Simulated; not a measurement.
Program: an electronic-structure code.

The input (input.yaml):

```yaml
crystal:
  lattice:
    - [12.15, 0.0, 0.0]
    - [0.0, 5.727565, 0.0]
    - [0.0, 0.0, 13.863782]
  atoms:
    - { symbol: Al, position: [0.0, 0.0, 0.0721304] }
    - { symbol: Al, position: [0.3333333, 0.0, 0.0721304] }
    - { symbol: Al, position: [0.6666667, 0.0, 0.0721304] }
    - { symbol: Al, position: [0.0, 0.5, 0.0721304] }
    - { symbol: Al, position: [0.3333333, 0.5, 0.0721304] }
    - { symbol: Al, position: [0.6666667, 0.5, 0.0721304] }
    - { symbol: Al, position: [0.16613479, 0.25012426, 0.16376863] }
    - { symbol: Al, position: [0.50050276, 0.24995576, 0.16387569] }
    - { symbol: Al, position: [0.83330463, 0.24998521, 0.1733126] }
    - { symbol: Al, position: [0.16542663, 0.75007026, 0.16871688] }
    - { symbol: Al, position: [0.50115883, 0.74997048, 0.16920068] }
    - { symbol: Al, position: [0.83333755, 0.75001819, 0.17499561] }
    - { symbol: Al, position: [0.00513582, 0.00288401, 0.27129987] }
    - { symbol: Al, position: [0.3331027, -0.01466446, 0.27245881] }
    - { symbol: Al, position: [0.66166744, 0.00291279, 0.27134308] }
    - { symbol: Al, position: [0.00504256, 0.49703572, 0.27134067] }
    - { symbol: Al, position: [0.33301016, 0.514205, 0.27246776] }
    - { symbol: Al, position: [0.66160045, 0.49705006, 0.27132507] }
    - { symbol: H, position: [0.33320518, 0.2496472, 0.34276195] }
basis:
  ecutwfc: 500.0
kpoints:
  mp_grid: { grid: [2, 3, 1] }
hamiltonian:
  xc: r2scan
scf:
  occupations: { method: gaussian, width: 0.1 }
  lower_state_search: "off"
  max_iter: 3
neb:
  images: 3
  f_tol: 0.05
  max_iterations: 8
  order_check: false
  constraints: [{ sites: [0, 1, 2, 3, 4, 5] }]
  final_atoms:
    - { symbol: Al, position: [0.0, 0.0, 0.0721304] }
    - { symbol: Al, position: [0.3333333, 0.0, 0.0721304] }
    - { symbol: Al, position: [0.6666667, 0.0, 0.0721304] }
    - { symbol: Al, position: [0.0, 0.5, 0.0721304] }
    - { symbol: Al, position: [0.3333333, 0.5, 0.0721304] }
    - { symbol: Al, position: [0.6666667, 0.5, 0.0721304] }
    - { symbol: Al, position: [0.16542663, 0.25007025, 0.16871688] }
    - { symbol: Al, position: [0.50115883, 0.24997047, 0.16920068] }
    - { symbol: Al, position: [0.83333755, 0.25001818, 0.17499561] }
    - { symbol: Al, position: [0.16613479, 0.75012425, 0.16376863] }
    - { symbol: Al, position: [0.50050276, 0.74995575, 0.16387569] }
    - { symbol: Al, position: [0.83330463, 0.7499852, 0.1733126] }
    - { symbol: Al, position: [0.00504256, -0.00296429, 0.27134067] }
    - { symbol: Al, position: [0.33301016, 0.01420499, 0.27246776] }
    - { symbol: Al, position: [0.66160045, -0.00294995, 0.27132507] }
    - { symbol: Al, position: [0.00513582, 0.502884, 0.27129987] }
    - { symbol: Al, position: [0.3331027, 0.48533553, 0.27245881] }
    - { symbol: Al, position: [0.66166744, 0.50291278, 0.27134308] }
    - { symbol: H, position: [0.33320518, 0.74964719, 0.34276195] }
```

Launched with:

```bash
$ dft run input.yaml --threads 2 --pin off --max-ram 5120MiB --backend cpu --events-out ev --progress --plain --runs-dir out
```

**Question.** Does this input run?

**Answer.** The calculation stopped without meeting its thresholds.

```
[...]
Error: did not converge after 3 iterations: dr2 = 2.56e-3 (threshold 1.00e-7), under the density mixer `msr1`, which `scf.mixing.algorithm: auto` chose by the deck's other keys (type `scf.mixing.algorithm: msr1` to keep it); raise `scf.max_iter`, which need not help a stalled SCF, or adjust the mixing (`scf.mixing`) or, under a smearing, its width (`scf.occupations.width`, in either direction: another width is another result); this run sums exchange and correlation on more points than the dense …
```

Run time: the run behind this (19 atoms in its input, 3 SCF iterations) lasted 14 s of wall time on 2 threads of Intel Xeon Platinum 8488C (Sapphire Rapids), with a peak memory of 2.2 GiB. The host was shared, so the time is rough. The program was a development build.
